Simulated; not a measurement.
Program: an electronic-structure code.

A structure relaxed at PBE0-D4/def2-TZVP, charge 0, multiplicity 1:

```xyz
7

S    -2.0604    0.3634    0.6642
B    -0.4155    0.1395    0.0508
N     0.7817   -0.6659    0.4234
C     1.2116   -0.0458   -0.6053
O     0.1912    0.7694   -1.0866
H    -1.8814   -0.5046    1.6749
H     2.1727   -0.0559   -1.1214
```

Give its formula and SMILES.

CH2BNOS, `SB1N=CO1`.

Point group (tolerance 0.08 Å, 0.16 Å for H)?

Cs.

Summarise the bond lengths by kind.

1 × B–S 1.770 Å; 1 × H–S 1.344 Å; 1 × B–N 1.490 Å; 1 × B–O 1.435 Å; 1 × C–N 1.276 Å; 1 × C–O 1.392 Å; 1 × C–H 1.091 Å.

Wall-clock time of a run on this molecule: PBE0-D4/def2-TZVP vibrational analysis, 1.8 min. It ran on 2 threads of Arm Neoverse V1. Shared host; development build.
